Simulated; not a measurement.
The numbers below are computed, except where a source is named.
All-electron atom: Ag I in [Kr] 4d10 5s1.

Level of theory: non-relativistic Kohn-Sham, r2SCAN, spin-polarised, spherical densities, point nucleus; open shells are filled with parallel spins first (spin-orbit coupling, left out, can overturn this in heavy ions); meta-GGA in the generalised Kohn-Sham scheme; relativity is left out, which matters for an element this heavy (a radial shooting solver on a logarithmic mesh with Libxc functionals).

Energy parts (eV):
total: -141501.281
kinetic: 141441.832
electron-nucleus: -336997.418
Hartree: 58036.394
exchange-correlation: -3982.089

Orbitals (lengths in bohr, moments of r in powers of bohr; <r^-3> diverges for s and p1/2; r(90%) holds 90 % of the orbital's charge):
orbital  occ.  eigenvalue (eV)   <1/r>  <r^-3>  r(90%)
1s up       1        -24575.43   46.47       -  0.0576
1s down     1        -24575.41   46.47       -  0.0576
2s up       1        -3557.363   10.59       -   0.216
2s down     1        -3557.385   10.59       -   0.216
2p up       3        -3307.150   10.57    3321   0.195
2p down     3        -3307.161   10.57    3321   0.195
3s up       1        -654.4200   3.776       -   0.559
3s down     1        -654.4088   3.776       -   0.559
3p up       3        -553.0366   3.685   586.5   0.559
3p down     3        -553.0275   3.685   586.5   0.559
3d up       5        -366.5521   3.525   91.01   0.545
3d down     5        -366.5544   3.525   91.02   0.545
4s up       1         -90.3346   1.443       -    1.37
4s down     1         -90.3584   1.443       -    1.37
4p up       3         -58.3796   1.325   93.91    1.51
4p down     3         -58.3964   1.326   93.95    1.51
4d up       5          -8.1910  0.9749   8.353    2.29
4d down     5          -8.0159  0.9873   8.544    2.23
5s up       1          -4.5264  0.3832       -    5.03
5s down     0          -3.0275  0.3819       -    5.23

The highest occupied level is 5s up at -4.526 eV. Summed over all electrons, <r^2> = 48.74 bohr^2, which gives a Langevin (diamagnetic) susceptibility term of -38.6 x 10^-6 cm^3/mol. The electron density at the nucleus is 7.281e+04 e/bohr^3. Virial ratio -V/T = 2.00042. The density falls to 0.001 e/bohr^3 at r = 4.30 bohr.

Timing: the calculation behind this needed 0.23 s (wall time) on one thread (processor not recorded).
